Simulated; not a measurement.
Initial-state core-level shifts of neutral americium when its valence configuration changes from [Rn] 5f7 7s2. All-electron calculation, Dirac Kohn-Sham, PBE, spin-unpolarised, spherical densities, finite nucleus; open shells fill j = l - 1/2 first; Fermi nuclear charge, rms radius 5.9048 fm. Program: a radial shooting solver on a logarithmic mesh with Libxc functionals. Shifts are changes of the shell-averaged eigenvalues in eV (positive: less bound); the change of the density at the nucleus, which sets a Mossbauer isomer shift, is in e/bohr^3, on a base of 7.883e+06.

valence               3d       4d       5p       6s  density at nucleus
5f7 6d1 7s1       +0.528   +0.528   +0.546   +0.653              -171.9
5f7 7p2           -2.119   -2.126   -2.136   -2.246              -305.4
5f7 7s1 7p1       -1.107   -1.111   -1.116   -1.173              -143.8
5f6 6d1 7p2       -6.565   -6.565   -6.463   -5.089              -198.7
5f7 6d2           +0.789   +0.789   +0.824   +1.022              -327.5
5f7 6d0.5 7s1.5   +0.302   +0.302   +0.311   +0.367               -88.7
5f5 7s2 7p2      -14.768  -14.675  -14.322  -10.985              +491.7
5f6 7s2 7p1       -6.751   -6.741   -6.648   -5.318              +215.4

Timing: 9 timed runs behind this took 0.22 to 0.38 s of wall time each (median 0.24 s), on one thread of Intel Xeon Platinum 8488C. The hosts were shared with other jobs.
